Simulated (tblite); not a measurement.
C₄H₄FO₂ (doublet state).
Numbering: `[O:1]=[CH:2]/[C:3]([F:4])=[CH:5]\[CH:6][OH:7]` (hydrogens: H8 on C2; H9 on C5; H10 on C6; H11 on O7)

Geometry (GFN2-xTB, Å), atoms numbered from 1 in this order:
```
atom  x, y, z in Å
O1     1.420   -1.743   -0.090
C2     1.819   -0.590   -0.022
C3     0.983    0.566    0.038
F4     1.630    1.749    0.110
C5    -0.413    0.627    0.030
C6    -1.225   -0.468   -0.039
O7    -2.552   -0.422   -0.048
H8     2.897   -0.355    0.001
H9    -0.852    1.618    0.084
H10   -0.825   -1.470   -0.094
H11   -2.878    0.490    0.004
```

Computed geometry: GFN2-xTB, gas phase. This method treats the open shell by occupation alone, without spin polarisation.

Masses are those of the commonest isotopes; rigid-rotor values at the optimised geometry. The values belong to one conformer with, in the numbering `[O:1]=[CH:2]/[C:3]([F:4])=[CH:5]\[CH:6][OH:7]`, O1–C2–C3–F4 180°, C3–C5–C6–O7 180°, C5–C6–O7–H 0°.

(1) What are A, B and C (cm⁻¹)?

(2) What kind of rotor is it?

(3) Is it planar, by Δ = Ic − Ia − Ib?

## Answers

(1) Ia = 125.59, Ib = 275.33, Ic = 400.91 u·Å²; 505379 MHz·u·Å²/I gives 4024, 1836 and 1261 MHz, that is A = 0.13423, B = 0.06123, C = 0.04205 cm⁻¹.

(2) An asymmetric top; Ray's κ = -0.584.

(3) Planar: Δ = Ic − Ia − Ib = 0.00 u·Å². For a rigid frame Δ = −2 Σ m c², so it vanishes when all atoms lie in the ab plane; here none is more than 0.01 Å from it.

For this open shell read J as N, the rotation without spin; fine and hyperfine splittings come on top. Its GFN2-xTB frequencies are all real (lowest 156 cm⁻¹). Constants of a rigid frame at the computed geometry: no zero-point averaging, no centrifugal distortion.

Wall time of the runs with 11 atoms in the input: GFN2-xTB harmonic vibrations run, 0.54 s; GFN2-xTB geometry optimisation, 0.76 s. They ran on one thread of Intel Xeon at 2.5 GHz. Each time covers all that its run computed. The hosts were shared with other jobs, which can slow a run.
